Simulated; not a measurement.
A set of 12 reactions (group exchange), with CCSD(T)/CBS values in kJ/mol:

```json
{"reaction": "`ClC[TeH]` + `CCOC` → `CCOCCCl` + H₂Te", "ΔE": "-17.5"}
{"reaction": "`B/C=C(/O)OC` + `CCN` → `BCCN` + `C=C(O)OC`", "ΔE": "30.6"}
{"reaction": "`C=CC(=[Se])[SeH]` + `C[SiH2]N` → `C[SiH](N)[SeH]` + `C=CC=[Se]`", "ΔE": "-93.3"}
{"reaction": "`C=C=C(F)N[SiH3]` + `N[BH][GeH3]` → `N[B]([SiH3])[GeH3]` + `C=C=C(N)F`", "ΔE": "62.3"}
{"reaction": "`C=CBCl` + `[AlH3]` → `[AlH2][BH]Cl` + `C=C`", "ΔE": "57.4"}
{"reaction": "`C=CC(=[Se])[SeH]` + `[OH][GaH2]` → `[OH][GaH][SeH]` + `C=CC=[Se]`", "ΔE": "-128.6"}
{"reaction": "`C=CBCl` + `C=C=CC` → `C=C=C(C)BCl` + `C=C`", "ΔE": "-13.1"}
{"reaction": "`C=CC(N)=O` + `CCCC` → `CCCCC(N)=O` + `C=C`", "ΔE": "9.3"}
{"reaction": "`C=CC[SiH3]` + `[NH2][AlH][SiH3]` → `[NH2][Al]([SiH3])[CH2][SiH3]` + `C=C`", "ΔE": "-50.7"}
{"reaction": "`CS[SiH](O)S` + `C#CC(=C)[SiH3]` → `O[SiH]([SiH3])S` + `C#CC(=C)SC`", "ΔE": "107.7"}
{"reaction": "`BC[SiH](C)Cl` + `NC1(F)CO1` → `BC[SiH](N)Cl` + `CC1(F)CO1`", "ΔE": "-73.9"}
{"reaction": "`C=[CH][AlH][OH]` + `[SiH3][SeH]` → `[OH][AlH][SiH2][SeH]` + `C=C`", "ΔE": "-1.9"}
```

Isolated molecules relaxed with PBE0-D4/def2-TZVP; ΔE leaves out vibrations. CCSD(T)/CBS adds triple-zeta CCSD(T) − MP2 to the extrapolated MP2 energy (def2 sets, frozen cores). This one scheme is used for every species. Functionals use def2-TZVPP. B3LYP here is the variant with VWN-RPA as its local correlation; programs differ in this. def2 core potentials past Kr. For Ga, Ge, Se, Te outer-core shells are correlated without core-valence functions, which leaves a few kJ/mol of doubt a bond. Scalar relativity is left out up to krypton. Each species was taken in one conformer, which may not be the lowest.

**Question.** Give the mean, mean absolute and largest difference (level minus CCSD(T)/CBS, kJ/mol) for: r2SCAN-D4, B3LYP-D4, ωB97X-V, B2PLYP, r2SCAN, PBE0, B3LYP, MP2/def2-TZVPP, SCS-MP2/def2-TZVPP, CCSD(T)/def2-TZVPP, HF/def2-QZVPP, MP2/def2-QZVPP, HF/CBS(def2), MP2/CBS(def2). (An estimate is asked.)

**Answer.** Computed: 
| level | mean | mean absolute | largest |
| --- | --- | --- | --- |
| r2SCAN-D4 | 2.4 | 5.6 | 11.9 |
| B3LYP-D4 | 3.1 | 4.2 | 9.3 |
| ωB97X-V | 0.6 | 2.7 | -7.4 |
| B2PLYP | 3.5 | 3.9 | 7.6 |
| r2SCAN | 2.5 | 5.4 | 11.7 |
| PBE0 | 0.2 | 6.1 | -12.4 |
| B3LYP | 2.9 | 4.3 | 8.9 |
| MP2/def2-TZVPP | 4.7 | 5.3 | 11.3 |
| SCS-MP2/def2-TZVPP | 4.3 | 4.5 | 9.2 |
| CCSD(T)/def2-TZVPP | 0.6 | 2.2 | -6.6 |
| HF/def2-QZVPP | 1.3 | 10.0 | -22.9 |
| MP2/def2-QZVPP | 4.4 | 5.4 | 10.3 |
| HF/CBS(def2) | 1.3 | 10.0 | -22.7 |
| MP2/CBS(def2) | 4.0 | 5.2 | 9.2 |

The largest T1 diagnostic in the set is 0.018, for `C=CC=[Se]` (customary mark 0.02).

CCSD(T)/CBS is a level of theory with its own doubt, and the functionals carry their triple-zeta basis error, so these figures describe this set and don't rank the functionals.

Wall times of runs on species here (3 to 18 atoms): PBE0-D4/def2-TZVPP single point (41 runs), 0.25 to 14 s each on 2 to 4 threads, plus one NVIDIA H100 GPU for 3 of the runs; CCSD(T)/def2-QZVPP single point (5 runs), 3 to 37 s each on 2 threads, plus one NVIDIA H100 GPU for 3 of the runs; MP2/def2-QZVPP single point (36 runs), 3.5 to 55 s each on 2 to 4 threads, plus one NVIDIA H100 GPU for 4 of the runs; PBE0-D4/def2-TZVP vibrational analysis (29 runs), 1.5 s to 6.6 min each on 2 to 4 threads, plus one NVIDIA H100 GPU for one of the runs. They ran on various AMD EPYC, Arm Neoverse and Intel Xeon processors (where recorded). Some hosts and some GPUs were shared, so the times are rough. The program was a development build.
